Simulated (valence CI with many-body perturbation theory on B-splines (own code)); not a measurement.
## Forbidden lines of Lv CX

Method: relativistic CI+MBPT: five valence electrons over a frozen Dirac-Fock core [He], a basis of 9 s, 9 p, 8 d, 6 f, 3 g, 1 h functions for each j, with the one-electron correlation potential Σ1 (screened to all orders), the two-electron term Σ2, the three-electron term Σ3, Breit, model QED; selected single and double excitations, second order for the rest (own B-spline code, finite nucleus).

No measured spectrum was set against this ion. As an estimate, large intervals hold to a few tenths of a per cent, small ones and those within an open d or f shell to about a per cent. Among the levels kept, up to 1400 cm⁻¹ of a level comes from second order outside the variational space, and about a tenth of that is noise between levels of different J, which matters for small intervals. The start configuration was taken from a lighter ion of the sequence.

Lines 1 to 43 of 43 in falling wavelength, among levels below 297110 × 10³ cm⁻¹, chosen from the decays that carry over 1 % of a level's rate. Wavelengths and rates use the calculated energies. Electric multipoles are in the length gauge, E1 and E2 with the static RPA response of the core. Weak lines are less certain than strong ones. Lines between different terms over intervals too small for the method are left out, as are lines whose strength nearly cancels.

Levels are named by their leading jj configuration (3d3/2^4 stands for four electrons in 3d with j = 3/2), which in mixed levels can hold well under half, so a name can repeat and another be missing. Letters in brackets count levels of one name in rising energy.

```tsv
λ vac (Å)	Upper	Lower	Type	A (s⁻¹)	Branch %
1.435	(2s^2 2p1/2^2 4p3/2) J=3/2	(2s^2 2p1/2^2 3p3/2) J=3/2	E2	2.57e+12	1.1
0.9606	(2s^2 2p1/2^2 4d3/2) J=3/2	(2s^2 2p1/2^2 3s) J=1/2	E2	1.40e+13	1.1
0.9479	(2s^2 2p1/2^2 4f5/2) J=5/2	(2s^2 2p1/2^2 3p1/2) J=1/2	E2	2.88e+13	1.3
0.9076	(2s^2 2p1/2 2p3/2^2) J=3/2	(2s^2 2p1/2^2 2p3/2) J=3/2	M1	1.85e+13	98.5
0.9076	(2s^2 2p1/2 2p3/2^2) J=3/2	(2s^2 2p1/2^2 2p3/2) J=3/2	E2	2.75e+11	1.5
0.9071	(2s^2 2p1/2 2p3/2^2) J=5/2	(2s^2 2p1/2^2 2p3/2) J=3/2	M1	3.05e+12	76.3
0.9071	(2s^2 2p1/2 2p3/2^2) J=5/2	(2s^2 2p1/2^2 2p3/2) J=3/2	E2	9.47e+11	23.7
0.9044	(2s^2 2p1/2 2p3/2 3p1/2) J=1/2	(2s^2 2p1/2^2 3p1/2) J=1/2	M1	1.24e+13	31.3
0.9044	(2s^2 2p1/2 2p3/2 3p1/2) J=3/2 [a]	(2s^2 2p1/2^2 3p1/2) J=1/2	M1	8.14e+12	21.4
0.9043	(2s^2 2p1/2 2p3/2 3p1/2) J=5/2	(2s^2 2p1/2^2 3p1/2) J=1/2	E2	6.10e+11	1.8
0.9005	(2s^2 2p3/2^3) J=3/2	(2s^2 2p1/2 2p3/2^2) J=1/2	M1	4.67e+12	7.4
0.8989	(2s^2 2p1/2 2p3/2^2) J=1/2	(2s^2 2p1/2^2 2p3/2) J=3/2	M1	9.42e+12	93.0
0.8989	(2s^2 2p1/2 2p3/2^2) J=1/2	(2s^2 2p1/2^2 2p3/2) J=3/2	E2	7.06e+11	7.0
0.8953	(2s^2 2p1/2 2p3/2 3p1/2) J=3/2 [b]	(2s^2 2p1/2^2 3p1/2) J=1/2	M1	4.20e+12	3.7
0.8924	(2s^2 2p3/2^3) J=3/2	(2s^2 2p1/2 2p3/2^2) J=5/2	M1	4.80e+12	7.6
0.8924	(2s^2 2p3/2^3) J=3/2	(2s^2 2p1/2 2p3/2^2) J=5/2	E2	1.52e+12	2.4
0.8919	(2s^2 2p3/2^3) J=3/2	(2s^2 2p1/2 2p3/2^2) J=3/2	M1	1.90e+13	30.0
0.6169	(2s^2 2p1/2 2p3/2 3p1/2) J=1/2	(2s^2 2p1/2 2p3/2^2) J=1/2	M1	2.49e+12	6.3
0.6169	(2s^2 2p1/2 2p3/2 3p1/2) J=3/2 [a]	(2s^2 2p1/2 2p3/2^2) J=1/2	E2	2.48e+12	6.5
0.6169	(2s^2 2p1/2 2p3/2 3p1/2) J=3/2 [a]	(2s^2 2p1/2 2p3/2^2) J=1/2	M1	1.48e+12	3.9
0.6168	(2s^2 2p1/2 2p3/2 3p1/2) J=5/2	(2s^2 2p1/2 2p3/2^2) J=1/2	E2	6.09e+12	17.5
0.6143	(2s^2 2p1/2^2 3p1/2) J=1/2	(2s^2 2p1/2^2 2p3/2) J=3/2	E2	3.12e+13	80.7
0.6143	(2s^2 2p1/2^2 3p1/2) J=1/2	(2s^2 2p1/2^2 2p3/2) J=3/2	M1	7.45e+12	19.2
0.6131	(2s^2 2p1/2 2p3/2 3p1/2) J=1/2	(2s^2 2p1/2 2p3/2^2) J=5/2	E2	6.31e+12	15.9
0.6131	(2s^2 2p1/2 2p3/2 3p1/2) J=3/2 [a]	(2s^2 2p1/2 2p3/2^2) J=5/2	M1	4.97e+12	13.1
0.6131	(2s^2 2p1/2 2p3/2 3p1/2) J=3/2 [a]	(2s^2 2p1/2 2p3/2^2) J=5/2	E2	8.47e+11	2.2
0.6130	(2s^2 2p1/2 2p3/2 3p1/2) J=5/2	(2s^2 2p1/2 2p3/2^2) J=5/2	E2	1.76e+13	50.5
0.6130	(2s^2 2p1/2 2p3/2 3p1/2) J=5/2	(2s^2 2p1/2 2p3/2^2) J=5/2	M1	3.54e+12	10.2
0.6129	(2s^2 2p1/2 2p3/2 3p1/2) J=1/2	(2s^2 2p1/2 2p3/2^2) J=3/2	E2	9.47e+12	23.8
0.6129	(2s^2 2p1/2 2p3/2 3p1/2) J=1/2	(2s^2 2p1/2 2p3/2^2) J=3/2	M1	6.34e+12	15.9
0.6128	(2s^2 2p1/2 2p3/2 3p1/2) J=3/2 [a]	(2s^2 2p1/2 2p3/2^2) J=3/2	E2	1.75e+13	46.0
0.6128	(2s^2 2p1/2 2p3/2 3p1/2) J=5/2	(2s^2 2p1/2 2p3/2^2) J=3/2	E2	4.39e+12	12.6
0.6126	(2s^2 2p1/2 2p3/2 3p1/2) J=3/2 [b]	(2s^2 2p1/2 2p3/2^2) J=1/2	E2	3.59e+12	3.2
0.6089	(2s^2 2p1/2 2p3/2 3p1/2) J=3/2 [b]	(2s^2 2p1/2 2p3/2^2) J=5/2	E2	1.67e+13	14.8
0.6087	(2s^2 2p1/2 2p3/2 3p1/2) J=3/2 [b]	(2s^2 2p1/2 2p3/2^2) J=3/2	M1	3.56e+12	3.2
0.6087	(2s^2 2p1/2 2p3/2 3p1/2) J=3/2 [b]	(2s^2 2p1/2 2p3/2^2) J=3/2	E2	2.67e+12	2.4
0.5121	(2s^2 2p1/2^2 3p3/2) J=3/2	(2s^2 2p1/2^2 2p3/2) J=3/2	E2	2.18e+13	8.4
0.3774	(2s^2 2p1/2^2 4p3/2) J=3/2	(2s^2 2p1/2^2 2p3/2) J=3/2	E2	8.44e+12	3.5
0.3728	(2s^2 2p1/2^2 4f5/2) J=5/2	(2s^2 2p1/2^2 2p3/2) J=3/2	E2	2.34e+13	1.1
0.3711	(2s^2 2p1/2^2 4f7/2) J=7/2	(2s^2 2p1/2^2 2p3/2) J=3/2	E2	9.48e+13	4.5
0.3658	(2s^2 2p1/2 2p3/2 3p1/2) J=1/2	(2s^2 2p1/2^2 2p3/2) J=3/2	M1	4.81e+11	1.2
0.3658	(2s^2 2p1/2 2p3/2 3p1/2) J=3/2 [a]	(2s^2 2p1/2^2 2p3/2) J=3/2	M1	4.77e+11	1.3
0.3658	(2s^2 2p1/2 2p3/2 3p1/2) J=5/2	(2s^2 2p1/2^2 2p3/2) J=3/2	M1	4.69e+11	1.3
```

The run behind this needed 2.6 min of wall time on one thread of AMD EPYC 7R43 (Zen 3). The host was shared, so the time is rough.
